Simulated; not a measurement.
Species: the rubidium ion Rb3+. Configuration: [Ar] 3d10 4s2 4p4. Calculated with a radial shooting solver on a logarithmic mesh with Libxc functionals: scalar-relativistic Kohn-Sham, PBEsol, spin-polarised, spherical densities, point nucleus; open shells are filled with parallel spins first (spin-orbit coupling, left out, can overturn this in heavy ions).

Local quantities along the radius. ELF = 1/(1 + alpha^2) is the electron localisation function; alpha = (tau - tau_W)/tau_unif compares the Pauli kinetic energy density with that of the uniform gas (summed over spins). tau is taken from the large components.

```
   r/bohr * ELF (the largest magnitude, 1, reaches the edge; | marks zero)
 0.002624 |                                                      *
 0.002982 |                                                      *
 0.003389 |                                                      *
 0.003883 |                                                      *
 0.004413 |                                                      *
 0.005016 |                                                      *
 0.005747 |                                                      *
 0.006531 |                                                      *
 0.007483 |                                                      *
 0.008505 |                                                      *
 0.009666 |                                                      *
  0.01107 |                                                      *
  0.01259 |                                                      *
  0.01431 |                                                      *
  0.01639 |                                                      *
  0.01863 |                                                     *
  0.02117 |                                                     *
  0.02426 |                                                    *
  0.02757 |                                                   *
  0.03133 |                                                *
   0.0359 |                                          *
   0.0408 |                                  *
  0.04637 |                         *
  0.05312 |                  *
  0.06038 |                *
  0.06862 |                 *
  0.07862 |                     *
  0.08936 |                             *
   0.1024 |                                    *
   0.1164 |                                        *
   0.1322 |                                          *
   0.1515 |                                         *
   0.1722 |                                   *
   0.1957 |                          *
   0.2242 |                *
   0.2548 |             *
   0.2896 |                 *
   0.3318 |                          *
   0.3771 |                                   *
   0.4286 |                                        *
   0.4911 |                                          *
   0.5582 |                                        *
   0.6344 |                                   *
   0.7268 |                         *
    0.826 |              *
   0.9388 |          *
    1.076 |               *
    1.222 |                           *
    1.401 |                                        *
    1.592 |                                            *
    1.809 |                                            *
    2.073 |                                         *
    2.356 |                                 *
    2.677 |                    *
    3.068 |       *
    3.486 | *
    3.963 *
     4.54 *
     5.16 *
```

On this mesh the ELF has minima near r = 0.060, 0.25, 0.94 bohr, which separate the shells, and maxima near 0.13 (0.78), 0.49 (0.78), 1.8 (0.82).

Time and hardware: the run behind this took 0.24 s on one thread (processor not recorded).
